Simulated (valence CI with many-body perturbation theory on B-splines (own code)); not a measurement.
## Fl33+: M1 decay

Level of theory: relativistic CI+MBPT: three valence electrons over a frozen Dirac-Fock core [Xe] 4f14 5d10, radial functions for each j: 8 s, 8 p, 9 d, 9 f, 6 g, 3 h, 2 i, with the one-electron correlation potential Σ1 (screened to all orders), the two-electron term Σ2, the three-electron term Σ3, Breit, model QED; selected single and double excitations, second order for the rest, scaled by the run's own slope (own B-spline code, finite nucleus).

No measured spectrum was set against this ion. As an estimate, large intervals hold to a few tenths of a per cent, small ones and those within an open d or f shell to about a per cent. The start configuration was taken from a lighter ion of the sequence.

Lines 51 to 100 of 120 in falling wavelength, among levels below 369720 cm⁻¹, chosen from the decays that carry over 1 % of a level's rate. Wavelengths and rates use the calculated energies. S is in atomic units (e²a₀⁴ for E2 and M2, e²a₀⁶ for E3), for M1 in squared Bohr magnetons. Weak lines are less certain than strong ones. Lines between different terms over intervals too small for the method are left out, as are lines whose strength nearly cancels. Where a level lies close to another of its J and parity, the split of strength between their lines is uncertain.

Levels are named by their leading jj configuration (3d3/2^4 stands for four electrons in 3d with j = 3/2), which in mixed levels can hold well under half, so a name can repeat and another be missing. Letters in brackets count levels of one name in rising energy.

```
λ vac (Å)                       Upper                       Lower  Type   A (s⁻¹)  S (a.u.)
     1339   (5f5/2^2 5f7/2) J=7/2 [c]   (5f5/2^2 5f7/2) J=5/2 [a]    M1  3.55e+03  2.53e+00
     1336   (5f5/2^2 5f7/2) J=3/2 [b]             (5f5/2^3) J=5/2    M1  2.35e+03  8.33e-01
     1326  (5f5/2 5f7/2^2) J=11/2 [b]  (5f5/2^2 5f7/2) J=11/2 [b]    M1  4.75e+03  4.92e+00
     1311       (5f5/2 5f7/2^2) J=1/2   (5f5/2^2 5f7/2) J=3/2 [b]    M1  7.24e+03  1.21e+00
     1308       (5f5/2 5f7/2^2) J=1/2       (5f5/2^2 5f7/2) J=1/2    M1  9.24e+02  1.53e-01
     1276   (5f5/2 5f7/2^2) J=5/2 [a]   (5f5/2^2 5f7/2) J=7/2 [b]    M1  1.49e+03  6.90e-01
     1271      (5f5/2 5f7/2^2) J=15/2      (5f5/2^2 5f7/2) J=13/2    M1  4.72e+03  5.75e+00
     1271  (5f5/2 5f7/2^2) J=13/2 [b]  (5f5/2^2 5f7/2) J=11/2 [b]    M1  2.18e+03  2.32e+00
     1270   (5f5/2 5f7/2^2) J=7/2 [a]   (5f5/2^2 5f7/2) J=7/2 [a]    M1  2.32e+03  1.41e+00
     1264   (5f5/2 5f7/2^2) J=9/2 [b]   (5f5/2^2 5f7/2) J=7/2 [b]    M1  9.08e+03  6.79e+00
     1258  (5f5/2 5f7/2^2) J=11/2 [a]      (5f5/2^2 5f7/2) J=13/2    M1  6.55e+02  5.79e-01
     1231   (5f5/2 5f7/2^2) J=7/2 [a]   (5f5/2^2 5f7/2) J=5/2 [a]    M1  6.18e+03  3.42e+00
     1209   (5f5/2 5f7/2^2) J=3/2 [a]   (5f5/2^2 5f7/2) J=3/2 [a]    M1  1.18e+04  3.09e+00
     1200   (5f5/2 5f7/2^2) J=3/2 [a]   (5f5/2^2 5f7/2) J=5/2 [a]    M1  1.77e+03  4.53e-01
     1186             (5f7/2^3) J=9/2   (5f5/2 5f7/2^2) J=7/2 [a]    M1  5.97e+03  3.69e+00
     1185   (5f5/2^2 5f7/2) J=7/2 [c]   (5f5/2^2 5f7/2) J=9/2 [a]    M1  7.42e+01  3.66e-02
     1181   (5f5/2 5f7/2^2) J=3/2 [b]   (5f5/2^2 5f7/2) J=3/2 [b]    M1  3.95e+03  9.65e-01
     1179   (5f5/2 5f7/2^2) J=9/2 [a]   (5f5/2^2 5f7/2) J=9/2 [a]    M1  1.03e+04  6.24e+00
     1179   (5f5/2 5f7/2^2) J=3/2 [b]       (5f5/2^2 5f7/2) J=1/2    M1  7.77e+03  1.89e+00
     1176             (5f7/2^3) J=9/2  (5f5/2 5f7/2^2) J=11/2 [a]    M1  2.27e+03  1.37e+00
     1173  (5f5/2 5f7/2 6s) J=9/2 [a]          (5f5/2^2 6s) J=7/2    M1  8.02e+03  4.80e+00
     1172   (5f5/2 5f7/2^2) J=3/2 [b]   (5f5/2^2 5f7/2) J=5/2 [b]    M1  2.20e+03  5.24e-01
     1167  (5f5/2 5f7/2^2) J=13/2 [a]  (5f5/2^2 5f7/2) J=11/2 [a]    M1  1.72e+04  1.42e+01
     1133   (5f5/2^2 5f7/2) J=9/2 [a]             (5f5/2^3) J=9/2    M1  7.11e+03  3.83e+00
     1123  (5f5/2 5f7/2^2) J=13/2 [b]      (5f5/2^2 5f7/2) J=15/2    M1  7.57e+02  5.56e-01
     1113   (5f5/2 5f7/2^2) J=5/2 [b]   (5f5/2^2 5f7/2) J=3/2 [b]    M1  3.73e+03  1.15e+00
     1109  (5f5/2 5f7/2^2) J=11/2 [a]   (5f5/2^2 5f7/2) J=9/2 [a]    M1  5.92e+03  3.59e+00
     1108   (5f5/2 5f7/2^2) J=5/2 [a]   (5f5/2^2 5f7/2) J=7/2 [a]    M1  2.52e+03  7.62e-01
     1105             (5f7/2^3) J=9/2   (5f5/2 5f7/2^2) J=9/2 [a]    M1  7.88e+03  3.94e+00
     1105   (5f5/2 5f7/2^2) J=5/2 [b]   (5f5/2^2 5f7/2) J=5/2 [b]    M1  8.14e+03  2.45e+00
     1100             (5f7/2^3) J=9/2   (5f5/2^2 5f7/2) J=7/2 [c]    M1  2.01e+03  9.94e-01
     1100   (5f5/2 5f7/2^2) J=7/2 [a]   (5f5/2^2 5f7/2) J=9/2 [a]    M1  1.56e+02  6.17e-02
     1098   (5f5/2 5f7/2^2) J=9/2 [b]   (5f5/2^2 5f7/2) J=7/2 [a]    M1  1.15e+03  5.65e-01
     1085   (5f5/2 5f7/2^2) J=5/2 [a]   (5f5/2^2 5f7/2) J=3/2 [a]    M1  3.20e+03  9.09e-01
     1080            (5f7/2^3) J=15/2  (5f5/2 5f7/2^2) J=13/2 [a]    M1  1.40e+04  1.05e+01
     1078   (5f5/2 5f7/2^2) J=5/2 [a]   (5f5/2^2 5f7/2) J=5/2 [a]    M1  1.10e+03  3.06e-01
     1077   (5f5/2^2 5f7/2) J=5/2 [b]             (5f5/2^3) J=3/2    M1  3.10e+03  8.62e-01
     1072      (5f5/2 5f7/2^2) J=17/2      (5f5/2^2 5f7/2) J=15/2    M1  4.73e+03  3.89e+00
     1071       (5f5/2^2 5f7/2) J=1/2             (5f5/2^3) J=3/2    M1  5.46e+03  4.97e-01
     1069   (5f5/2^2 5f7/2) J=3/2 [b]             (5f5/2^3) J=3/2    M1  1.02e+02  1.85e-02
     1061   (5f5/2 5f7/2^2) J=5/2 [c]   (5f5/2^2 5f7/2) J=7/2 [c]    M1  5.69e+03  1.51e+00
     1038   (5f5/2 5f7/2^2) J=9/2 [c]   (5f5/2^2 5f7/2) J=9/2 [b]    M1  2.05e+03  8.51e-01
     1013   (5f5/2 5f7/2^2) J=5/2 [b]   (5f5/2^2 5f7/2) J=7/2 [b]    M1  3.27e+03  7.56e-01
     1010       (5f5/2 5f7/2^2) J=1/2   (5f5/2^2 5f7/2) J=3/2 [a]    M1  7.26e+02  5.54e-02
    999.9  (5f5/2 5f7/2^2) J=11/2 [b]      (5f5/2^2 5f7/2) J=13/2    M1  7.92e+02  3.52e-01
    998.5   (5f5/2 5f7/2^2) J=9/2 [a]  (5f5/2^2 5f7/2) J=11/2 [a]    M1  1.78e+03  6.58e-01
    996.7   (5f5/2 5f7/2^2) J=7/2 [b]   (5f5/2^2 5f7/2) J=5/2 [b]    M1  6.85e+03  2.01e+00
    995.0   (5f5/2^2 5f7/2) J=7/2 [a]             (5f5/2^3) J=9/2    M1  1.71e+03  4.99e-01
    968.2  (5f5/2 5f7/2^2) J=13/2 [b]      (5f5/2^2 5f7/2) J=13/2    M1  2.18e+03  1.03e+00
    948.4   (5f5/2 5f7/2^2) J=7/2 [c]   (5f5/2^2 5f7/2) J=9/2 [b]    M1  4.76e+03  1.20e+00
```

Timing: the calculation behind this took 2.9 min on one thread of Intel Xeon at 2.3 GHz. The host was shared with other jobs, which can slow a run.
